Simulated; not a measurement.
Species: Hs+. Configuration: [Hg] 5f14 6p5 6d6 7s2 (not the ground configuration).

All-electron calculation, scalar-relativistic Kohn-Sham, exchange-only r2SCAN, spin-polarised, spherical densities, finite nucleus; open shells are filled with parallel spins first (spin-orbit coupling, left out, can overturn this in heavy ions); meta-GGA in the generalised Kohn-Sham scheme; Fermi nuclear charge, rms radius 5.97 fm (estimated from 0.836 A^(1/3) + 0.57 fm). Program: a radial shooting solver on a logarithmic mesh with Libxc functionals.

Energy parts (hartree):
| part | energy |
|---|---|
| total | -42521.6654 |
| kinetic | 54625.7308 |
| electron-nucleus | -111804.5675 |
| Hartree | 15285.7331 |
| exchange | -628.5618 |

Orbitals (lengths in bohr, moments of r in powers of bohr; r(90%) holds 90 % of the orbital's charge):
orbital  occ.  eigenvalue (hartree)  r(90%)
1s up       1             -6405.968  0.0199
1s down     1             -6405.964  0.0199
2s up       1             -1282.889  0.0696
2s down     1             -1282.881  0.0696
2p up       3             -988.4197  0.0717
2p down     3             -988.4112  0.0717
3s up       1             -341.1257   0.169
3s down     1             -341.1238   0.169
3p up       3             -261.9101   0.185
3p down     3             -261.9080   0.185
3d up       5             -209.8405   0.175
3d down     5             -209.8353   0.175
4s up       1             -95.87890   0.350
4s down     1             -95.87143   0.350
4p up       3             -70.14400   0.391
4p down     3             -70.13812   0.391
4d up       5             -50.21003   0.413
4d down     5             -50.20248   0.413
4f up       7             -31.16120   0.408
4f down     7             -31.15357   0.408
5s up       1             -24.13648   0.688
5s down     1             -24.11328   0.688
5p up       3             -15.74701   0.794
5p down     3             -15.72925   0.794
5d up       5              -8.61185   0.920
5d down     5              -8.59474   0.918
5f up       7              -2.03815    1.23
5f down     7              -1.99813    1.21
6s up       1              -4.35458    1.46
6s down     1              -4.25398    1.44
6p up       3              -2.22937    1.85
6p down     2              -2.06168    1.83
6d up       5              -0.58521    2.82
6d down     1              -0.41879    3.10
7s up       1              -0.60709    3.62
7s down     1              -0.50847    3.93

The highest occupied level is 6d down at -11.396 eV. The density falls to 0.001 e/bohr^3 at r = 4.30 bohr. The spin density at the nucleus is 25.7 e/bohr^3 (1s -9.8, 2s -7.9, 3s 16.5, 4s 20.8, 5s 11.8, 6s -332.0, 7s 326.4). The electron density at the nucleus is 2.82e+07 e/bohr^3 (large components only). Spin moment in Bohr magnetons: 5.

The calculation behind this needed 0.34 s of wall time on one thread of Intel Xeon Platinum 8488C. The host was shared, so the time is rough.
